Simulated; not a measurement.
Neutral rubidium, 37 electrons, occupied as [Kr] 5s1 (the NIST ground configuration). All-electron calculation, scalar-relativistic Kohn-Sham, Wu-Cohen GGA, spin-polarised, spherical densities, finite nucleus; open shells are filled with parallel spins first (spin-orbit coupling, left out, can overturn this in heavy ions); Fermi nuclear charge, rms radius 4.2036 fm. Program: a radial shooting solver on a logarithmic mesh with Libxc functionals.

Unscreened Slater integrals over Kohn-Sham orbitals (eV). They are taken over the spin-up orbitals.

integral      value
F0(5s,5s)    4.7864
F0(5s,4p)    6.1106
G1(5s,4p)   0.38107
F0(5s,4s)    6.1843
G0(5s,4s)   0.20268
F0(5s,3d)    6.4391
G2(5s,3d)  0.095962
F0(4p,4p)    14.223
F2(4p,4p)    7.3792
F0(4p,4s)    15.364
G1(4p,4s)    10.171
F0(4p,3d)    18.662
F2(4p,3d)    3.8502
G1(4p,3d)    1.2472
G3(4p,3d)    1.1664
F0(4s,4s)    16.849
F0(4s,3d)    21.571
G2(4s,3d)    1.7763
F0(3d,3d)    47.396
F2(3d,3d)    22.893
F4(3d,3d)    14.445

The run behind this took 0.23 s of wall time on one thread (processor not recorded).
